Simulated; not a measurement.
`N[SiH2]OC=O` and `N[SiH2]OBF` differ in one atom or group.

PBE0-D4/def2-TZVP geometries, multiplicity 1. Each molecule was computed in one conformer, which needn't be the lowest.

| property | `N[SiH2]OC=O` |
| --- | --- |
| LUMO energy (ωB97M-V/def2-TZVPP) / eV | 1.97 |
| HOMO energy (B3LYP/def2-TZVPP) / eV | -7.69 |
| HOMO–LUMO gap (ωB97M-V/def2-TZVPP) / eV | 12.32 |
| size of the dipole moment (ωB97M-V/def2-TZVPP) / D | 3.14 |
| HOMO–LUMO gap (PBE/def2-TZVPP) / eV | 5.16 |
| LUMO energy (B3LYP/def2-TZVPP) / eV | -0.37 |

(1) Give the same properties after the change, and the shifts. (Best estimate.)

Results:

(1) The calculation gave: 
```csv
property,`N[SiH2]OBF`,shift
LUMO energy (ωB97M-V/def2-TZVPP) / eV,1.93,-0.04
HOMO energy (B3LYP/def2-TZVPP) / eV,-7.83,-0.14
HOMO–LUMO gap (ωB97M-V/def2-TZVPP) / eV,12.47,0.15
size of the dipole moment (ωB97M-V/def2-TZVPP) / D,2.28,-0.86
HOMO–LUMO gap (PBE/def2-TZVPP) / eV,5.89,0.73
LUMO energy (B3LYP/def2-TZVPP) / eV,0.00,0.37
```

With PBE0 the HOMO falls by 0.16 eV and the LUMO rises by 0.34 eV, so the gap widens by about 0.50 eV. PBE moves the HOMO by -0.24 eV and ωB97M-V by -0.18 eV. Dipoles are sizes alone; their direction can turn.

B3LYP here is the variant with VWN-RPA as its local correlation; programs differ in this.

Positive LUMOs are unbound, so they and the gaps depend on the basis.

Wall-clock times of runs on species here (10 atoms): PBE0-D4/def2-TZVPP single point (2 runs), 1.4 to 3.6 s each; wB97M-V/def2-TZVPP single point (2 runs), 4.1 to 15 s each; PBE0-D4/def2-TZVP relaxation (2 runs), 14 s to 2.7 min each. They ran on 4 threads of Arm Neoverse N1 or Intel Xeon 6975P-C. The hosts were shared with other jobs. The program was a development build.
